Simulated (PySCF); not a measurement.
NICS in isomers of C5H7OP.

Definitions: NICS(0) = −σiso at the ring centroid; NICS(1) = −σiso and NICS(1)zz = −σzz at ±1 Å along the ring normal z. Level: GIAO PBE0/pcSseg-1 (PySCF, non-relativistic, gas phase) on the GFN2-xTB geometries, one conformer each. Atom numbers follow the mapped SMILES.

**Question.** Order these rings by mean NICS(1)zz, lowest (most negative) first (ppm).
A. ring C2–C3–C4–C5–P6 in `[CH3:1][C:2]1=[CH:3][CH:4]=[CH:5][P@H:6]1=[O:7]`
B. ring C2–C3–P4–C5–O7 in `[CH3:1][c:2]1[cH:3][p:4][c:5]([CH3:6])[o:7]1`
C. ring C3–C4–C5 in `[O:1]=[P:2]1([CH:3]2[CH2:4][CH2:5]2)[CH:6]=[CH:7]1`
D. ring C3–C4–C5–O6–C7 in `[CH3:1][PH:2][c:3]1[cH:4][cH:5][o:6][cH:7]1`
E. ring C3–C4–P7 in `[CH2:1]=[CH:2][C:3]1=[C:4]([O:5][CH3:6])[PH:7]1`
F. ring P3–C5–C6 in `[CH:1]#[C:2][P@@:3]1(=[O:4])[CH2:5][C@@H:6]1[CH3:7]`

**Answer.** D (-26.5), C (-24.8), B (-23.5), E (-12.4), F (-10.9), A (2.3).

| SMILES | ring | NICS(0) | NICS(1) | NICS(1)zz | HOMA | rms pucker (Å) | ring atoms with four or more neighbours |
| --- | --- | --- | --- | --- | --- | --- | --- |
| CPc1ccoc1 | 5-membered ring with O; formal bonds all aromatic | -11.7 | -10.3 | -26.5 | 0.48 | 0.00 | 0 |
| O=P1(C2CC2)C=C1 | 3-membered carbocycle; formal bonds all single | -44.8 | -9.1 | -24.8 | – | 0.00 | 3 |
| Cc1cpc(C)o1 | 5-membered ring with O and P; formal bonds all aromatic | -10.6 | -10.2 | -23.5 | 0.43 | 0.00 | 0 |
| C=CC1=C(OC)P1 | 3-membered ring with P; formal bonds 1 double, 2 single | -27.8 | -6.6 | -12.4 | -1.04 | 0.00 | 0 |
| C#C[P@@]1(=O)C[C@@H]1C | 3-membered ring with P; formal bonds all single | -22.5 | -6.1 | -10.9 | – | 0.00 | 3 |
| CC1=CC=C[P@H]1=O | 5-membered ring with P; formal bonds 2 double, 3 single | 1.1 | -2.0 | 2.3 | – | 0.01 | 1 |

NICS(0) gives another order. The isotropic NICS(1) gives another order. HOMA uses Krygowski's 1993 parameters; it is left out where a ring has a four-coordinate atom, a triple bond, no multiple bond or a kind of bond without parameters. NICS(1) and NICS(1)zz are means over the two faces.

Cost: 6 timed runs behind this (PBE0/pcSseg-1 NMR shielding; inputs of 14 atoms) took 15 to 57 s of wall time each (median 46 s), on one thread of Arm Neoverse N1 or Arm Neoverse V2 (where recorded). Some hosts were shared with other jobs.
